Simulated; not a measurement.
Th, 90 electrons, occupied as [Hg] 6p5 6d2 7s2 7p1 (not the ground configuration).

Method: Dirac Kohn-Sham, PBE, spin-unpolarised, spherical densities, point nucleus; open shells are shared between the two j in proportion to 2j + 1; computed with a radial shooting solver on a logarithmic mesh with Libxc functionals.

Energy parts (eV):
total: -722071.47
kinetic: 875893.47
electron-nucleus: -1855203.91
Hartree: 269736.88
exchange-correlation: -12497.91

Orbitals (lengths in bohr, moments of r in powers of bohr; <r^-3> diverges for s and p1/2; r(max) is where P^2 peaks):
orbital	occ.	eigenvalue (eV)	r(max)	<r>	<r^-3>
1s1/2	2	-109822.5	0.008434	0.01409	-
2s1/2	2	-20345.81	0.05016	0.05842	-
2p1/2	2	-19600.04	0.03601	0.04745	-
2p3/2	4	-16165.13	0.04469	0.05741	32620
3s1/2	2	-5101.918	0.1414	0.1520	-
3p1/2	2	-4764.311	0.1311	0.1430	-
3p3/2	4	-3977.538	0.1484	0.1610	8013
3d3/2	4	-3440.676	0.1144	0.1390	1422
3d5/2	6	-3279.335	0.1190	0.1443	1108
4s1/2	2	-1286.437	0.3154	0.3314	-
4p1/2	2	-1135.597	0.3116	0.3303	-
4p3/2	4	-932.8269	0.3455	0.3663	2086
4d3/2	4	-691.9129	0.3337	0.3643	345.1
4d5/2	6	-654.4323	0.3436	0.3752	261.9
4f5/2	6	-338.4795	0.2942	0.3676	63.48
4f7/2	8	-328.9244	0.2985	0.3731	59.57
5s1/2	2	-287.1648	0.6608	0.6979	-
5p1/2	2	-229.8226	0.6820	0.7286	-
5p3/2	4	-183.3606	0.7537	0.8074	476.3
5d3/2	4	-99.6142	0.8213	0.9123	64.16
5d5/2	6	-92.7634	0.8452	0.9403	48.11
6s1/2	2	-50.0173	1.409	1.524	-
6p1/2	1.66667	-33.2216	1.536	1.695	-
6p3/2	3.33333	-25.0226	1.715	1.905	82.04
6d3/2	0.8	-5.8657	2.261	2.765	6.371
6d5/2	1.2	-5.2010	2.350	2.890	4.610
7s1/2	2	-5.9525	3.350	3.787	-
7p1/2	0.333333	-2.7356	4.062	4.768	-
7p3/2	0.666667	-1.9091	4.640	5.516	7.977

The highest occupied level is 7p3/2 at -1.909 eV. Summed over all electrons, <r^2> = 127.2 bohr^2, which gives a Langevin (diamagnetic) susceptibility term of -101 x 10^-6 cm^3/mol. The density falls to 0.001 e/bohr^3 at r = 5.68 bohr.

Cost: the calculation behind this took 0.31 s on one thread of Arm Neoverse N1. The host was shared with other jobs, which can slow a run.
